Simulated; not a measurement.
Zero-point energy: PBE against CCSD(T) for 9 period-3 main-group species (kcal/mol; each level at its own relaxed geometries; where no basis is named, def2-TZVP; correlated levels with the program's default frozen cores; DFT functionals carry a dispersion term only where D3 is named; B3LYP without a tag has the VWN-RPA local term).

```tsv
species	quantity	PBE
[AlH(OH)]+, singlet	harmonic zero-point energy	11.23
[H3OSi]+, singlet	harmonic zero-point energy	18.20
diphosphane, singlet	harmonic zero-point energy	21.33
CHCl, singlet	harmonic zero-point energy	6.84
[PH4]+, singlet	harmonic zero-point energy	21.27
SiH(OH), singlet	harmonic zero-point energy	12.64
BH2Cl, singlet	harmonic zero-point energy	12.90
[HOSi]+, singlet	harmonic zero-point energy	7.91
[SiH2F]+, singlet	harmonic zero-point energy	11.07
```

Q: In which direction, and by how much, should these PBE values differ from CCSD(T)?

A: Over these rows PBE lies above CCSD(T) in 0 and below it in 9. Mean signed difference -0.62 kcal/mol (median -0.60), mean absolute 0.62 kcal/mol. Range: -0.98 ([PH4]+, singlet) to -0.24 (CHCl, singlet); the mean absolute value is 4.3 % of the mean CCSD(T) value. Mean absolute difference of the other levels: B3LYP/6-31G* 0.10. Closest to frozen-core CCSD(T)/def2-TZVP on these rows: B3LYP/6-31G* (levels within 20 % of the best count alike).

```csv
species,quantity,PBE,B3LYP/6-31G*,CCSD(T),PBE − CCSD(T)
"[PH4]+, singlet",harmonic zero-point energy,21.27,22.40,22.25,-0.98
"diphosphane, singlet",harmonic zero-point energy,21.33,22.28,22.31,-0.97
"[AlH(OH)]+, singlet",harmonic zero-point energy,11.23,11.61,12.02,-0.79
"[H3OSi]+, singlet",harmonic zero-point energy,18.20,18.88,18.93,-0.73
"[SiH2F]+, singlet",harmonic zero-point energy,11.07,11.70,11.68,-0.60
"SiH(OH), singlet",harmonic zero-point energy,12.64,13.08,13.16,-0.52
"BH2Cl, singlet",harmonic zero-point energy,12.90,13.42,13.36,-0.46
"[HOSi]+, singlet",harmonic zero-point energy,7.91,8.11,8.21,-0.30
"CHCl, singlet",harmonic zero-point energy,6.84,7.05,7.08,-0.24
```

CCSD(T) is a level with limits of its own, so these are differences from it and not errors. How the rows were picked: each rests on the lowest structure that CCSD(T) found for a species, here main-group singlets alone, and only if it has the bonds drawn (isomer and cluster sets apart). 29 such values of this class stand on points that pass the checks (modes over 15 cm⁻¹, clear bonding, no singlet with degenerate open orbitals and, where defined, T1 under 0.022 for singlets or 0.03 for open shells and <S²> within 0.1 of the pure value); d metals and atoms beyond krypton are not taken. For 29 of them PBE reaches like points (same bonds, angles within 12°, torsions within 30°, angle sums at three-coordinate atoms within 8°) that pass too. These 9, one a species, are a random draw from those not tabulated elsewhere. Differences are taken before rounding.

CHCl, singlet: The multiplicity was held at 1; other spin states were not compared, and one may lie lower.
CHCl, singlet, SiH(OH), singlet: The log notes that the restricted HF determinant, a minimum among restricted ones, is lowered by spin polarisation, as is common in HF with low-lying triplets, stretched bonds or diradicals.
